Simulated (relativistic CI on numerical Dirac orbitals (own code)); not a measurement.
**What each ingredient does to the levels of Pa LXXXV**

Base calculation: Dirac-Coulomb-Breit CI, KLI orbitals optimised for each configuration, model QED, unscaled Slater integrals.

CI space (outside the closed core 1s2): 2s2 2p3, 2s 2p4, 2p5, 2s2 2p2 3s, 2s2 2p2 3p, 2p4 3s, 2s2 2p2 3d, 2p4 3p, 2p4 3d, 2s 2p3 3s, 2s 2p3 3p, 2s 2p3 3d, 2s2 2p2 4s, 2s2 2p2 4p, 2s2 2p2 4d, 2s2 2p2 4f. Levels of other configurations are missing.

The lowest level and the first level of each name with at least 55 % of one term (blank where a level has no safe partner in the second run):

```tsv
Level	Base (eV)	Shift (eV)
2s2 2p3 2P°_3/2	0.0	0.0
2s2 2p3 4S°_3/2	3738.0	-1.7
2s2 2p3 2D°_5/2	3759.4	-1.6
2s2 2p3 2P°_1/2	3836.0	0.0
2s 2p4 4P_5/2	4230.8	-1.6
2s 2p4 2S_1/2	4375.8	-1.3
2s 2p4 4P_3/2	8010.8	-2.1
2s 2p4 2D_5/2	8054.6	-1.8
2s 2p4 2P_1/2	8153.1	-1.5
2s 2p4 2D_3/2	8157.2	-1.5
2p5 2P°_3/2	8701.7	-8.3
2p5 2P°_1/2	12483.9	-3.1
2s2 2p2 3s 4P_3/2	16979.8	-0.2
2s2 2p2 3s 2P_1/2	16993.4	-0.7
2s2 2p2 3s 2D_5/2	16998.1	-0.7
2s2 2p2 3s 2D_3/2	17008.2	-0.3
2s2 2p2 3p 2F°_7/2	18248.6	-1.4
2s2 2p2 3p 2D°_5/2	18288.6	-1.3
2s2 2p2 3d 4D_1/2	18376.9	-1.8
2s2 2p2 3d 2G_7/2	18382.9	-1.8
2s2 2p2 3d 2G_9/2	18637.8	-2.0
2s2 2p2 3d 2F_7/2	18668.8	+0.5
```

At this charge energies of transitions that change n are usually good to better than 1 %, and those within a shell (Δn = 0) to a few per cent.

(1) One thing was changed in a second run, which moved the levels as shown. Which?
A. one mean potential for all configurations
B. configuration mixing switched off
C. Breit term removed
D. QED terms removed

Results:

(1) B. Configuration mixing switched off. Without mixing, levels that were pushed by configurations of the same parity and J return to their single-configuration places.

LS names give the leading component of a level, which can be under half, so a name can repeat, a term be missing and a line seem to break the LS rules.

Cost: of two timed runs behind this, the shorter took 0.59 s of wall time and the longer 0.6 s, on one thread (processor not recorded).
